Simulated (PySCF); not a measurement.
## Spectroscopy problems

PySCF 2.14 calculation with couplings computed with B3LYP/pcJ-1 (spin–dipole term left out of most H,H and C,H couplings), geometry: GFN2-xTB and GIAO PBE0/pcSseg-1 shieldings; non-relativistic Hamiltonian, one conformer, no solvent model, fast rotation and ring inversion assumed for equivalent nuclei.

Scale: $^{1}$H (σ = 31.72 ppm) and $^{13}$C (σ = 186.93 ppm) vs TMS (reference shieldings calculated alike). Multiplet labels drop J under 1 Hz and among equivalent protons, and merge close values. Unscaled 3J(H,H) run several per cent high. Splittings of carbon signals by F and P are missing where no couplings were computed. Where no couplings were computed, multiplicities follow the n + 1 count of equivalent neighbours, and m marks all less simple cases (inequivalent or close neighbours, rings, F or P nearby). Shifts are as computed. Against solution values, carbons near 30 ppm lie about +3 ppm off and those near 130 ppm about +5 ppm. Of 1211 compounds with measured shifts, 218 miss one by over three times the rms of a fit or turn the order of signals round; such compounds aren't used in these exercises. OH and NH positions are gas-phase values without hydrogen bonding to other molecules.

(1) C4H8F2Si. $^{1}$H NMR (300 MHz, computed): δ 6.30 (br s, 1H), 6.02 (br s, 1H), 5.90 (m, 1H), 4.22 (s, 3H), 2.85 (m, 2H). $^{13}$C{$^{1}$H} NMR (computed): δ 146.7 (C), 141.3 (CH2), 125.9 (CH), 51.3 (CH2). What is it?

(2) C5H7N3. $^{1}$H NMR (400 MHz, computed): δ 7.66 (s, 2H), 6.48 (ddt, J = 18.0, 11.5, 7.4 Hz, 1H), 5.68 (dt, J = 18.0, 1.6 Hz, 1H), 5.49 (dt, J = 11.5, 1.5 Hz, 1H), 5.07 (dt, J = 7.4, 1.6 Hz, 2H). $^{13}$C{$^{1}$H} NMR (computed): δ 144.2 (CH), 138.7 (CH), 124.9 (CH2), 61.1 (CH2). Identify the compound.

(3) C5H7N3. $^{1}$H NMR (400 MHz, computed): δ 10.67 (br s, 1H), 7.66 (s, 1H), 1.78 (m, 1H), 1.04 (m, 2H), 1.03 (m, 2H). $^{13}$C{$^{1}$H} NMR (computed): δ 156.6 (C), 137.4 (CH), 13.8 (CH2), 10.0 (CH). What is it?

Results:

(1) `C(CC(=C)[SiH3])(F)F`. The formula gives 1 degree of unsaturation (no ring in the answer). 4 carbon signals for 4 carbons: no two carbons are equivalent. Carbon types of the structure: 1 × C, 1 × CH, 2 × CH2, leaving 3 H on heteroatoms. δC 146.7: fully substituted alkene carbon; as expected for a trigonal carbon in a double bond. δC 141.3: terminal =CH2 carbon; an sp2 carbon of a C=C bond. δC 125.9: sp3 CH bonded to 2 F; 2 electronegative neighbours deshield it. δH 5.90: hydrogen on an sp3 CH bonded to 2 F; its carbon carries F, an electronegative neighbour.

The shifts were computed for this structure.

(2) SMILES n1n(CC=C)ncc1. The formula gives 4 degrees of unsaturation (1 ring in the answer). 4 carbon signals for 5 carbons: some carbons are equivalent by symmetry or fast rotation. Carbon types of the structure: 3 × CH, 2 × CH2, which accounts for all hydrogens. δC 144.2: alkene CH; as expected for a trigonal carbon in a double bond. δC 138.7: aromatic CH next to a ring nitrogen. δC 124.9: terminal =CH2 carbon; an sp2 carbon of a C=C bond. δC 61.1: allylic sp3 CH2 bonded to N; the inductive effect lowers its shielding. The protons at 5.68 and 6.48 share a coupling of 18.0 Hz (vicinal, trans across C=C). The protons at 5.49 and 6.48 share a coupling of 11.5 Hz (vicinal, cis across C=C). The protons at 6.48 and 5.07 share a coupling of 7.4 Hz (vicinal).

This is the structure that produced the data.

(3) SMILES N1=CC(C2CC2)=NN1. The formula gives 4 degrees of unsaturation (2 rings in the answer). 4 carbon signals for 5 carbons: some carbons are equivalent by symmetry or fast rotation. Carbon types of the structure: 1 × C, 2 × CH, 2 × CH2, leaving 1 H on heteroatoms. δC 156.6: substituted aromatic carbon next to a ring nitrogen. δC 137.4: aromatic CH next to a ring nitrogen. δC 13.8, 10.0: three-membered-ring carbon; carbons of three-membered rings are unusually shielded. δH 10.67: hydrogen on a pyrrole-type ring nitrogen; exchangeable; this is the value without hydrogen bonding to other molecules.

The data come from this structure; uniqueness wasn't tested.

Wall times with 15 atoms in the input: PBE0/pcSseg-1 NMR shielding (3 runs), 16 to 39 s each; B3LYP/pcJ-1 indirect spin-spin coupling, 67 s. They ran on one thread of various Arm Neoverse and Intel Xeon processors. The times give a sense of scale, and aren't a controlled comparison. The hosts were shared with other jobs.
